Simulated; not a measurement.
Gas-phase electronic energies from the program, PBE0-D4/def2-TZVP geometries. CBS: MP2 limit from def2 TZ/QZ plus the TZ coupled-cluster correction, frozen cores. This one scheme is used for every species. Functionals use def2-TZVPP. B3LYP here is the variant with VWN-RPA as its local correlation; programs differ in this. Elements past krypton have def2 core potentials. For In outer-core shells are correlated without core-valence functions, which leaves a few kJ/mol of doubt a bond. One conformer a species, not always the lowest.

Consider the redistribution: `[NH2][Al]([F])[Cl]` + `C[N](C)[In]([OH])[Cl]` → `[F][Al]([Cl])[Cl]` + `C[N](C)[In]([NH2])[OH]`.

```csv
level,ΔE (kcal/mol),difference from CCSD(T)/CBS
PBE-D4,13.9,0.4
r2SCAN-D4,15.0,1.5
PBE0-D4,14.8,1.3
B3LYP-D4,15.4,1.9
ωB97X-V,14.8,1.3
ωB97M-V,14.8,1.3
B2PLYP,14.9,1.4
PBE,14.0,0.5
r2SCAN,15.0,1.5
PBE0,14.9,1.4
B3LYP,15.5,2.0
HF/def2-TZVPP,18.0,4.5
MP2/def2-TZVPP,13.7,0.2
SCS-MP2/def2-TZVPP,14.1,0.6
CCSD/def2-TZVPP,14.5,1.0
CCSD(T)/def2-TZVPP,13.9,0.4
HF/def2-QZVPP,18.0,4.5
MP2/def2-QZVPP,13.5,0.0
SCS-MP2/def2-QZVPP,13.9,0.4
HF/CBS(def2),18.0,4.5
MP2/CBS(def2),13.3,-0.2
CCSD/CBS(def2),14.1,0.6
CCSD(T)/CBS,13.5,0
```

Largest T1 diagnostic among the species: 0.015.

In def2-TZVPP, CCSD(T) changes the Hartree–Fock value by −4.1 kcal/mol (the triples alone add −0.6 kcal/mol) and MP2 changes it by −4.3 kcal/mol. From PBE to PBE0 (25 % exact exchange), in def2-TZVPP and without D4, ΔE moves by +0.9 kcal/mol.

CCSD(T)/CBS has its own doubt, a few kJ/mol and more with outer-core shells, so smaller differences from it don't rank the levels.

Wall times of runs on species here (4 to 15 atoms): PBE0-D4/def2-TZVPP single point (4 runs), 0.65 to 4.4 s each on 2 to 4 threads, plus one NVIDIA H100 GPU for 2 of the runs; PBE0-D4/def2-TZVP vibrational analysis (3 runs), 8 s to 2.5 min each on 2 to 4 threads, plus one NVIDIA H100 GPU for one of the runs. They ran on AMD EPYC 7R13 or Intel Xeon 6975P-C (where recorded). Some hosts and some GPUs were shared, so the times are rough. The program was a development build.
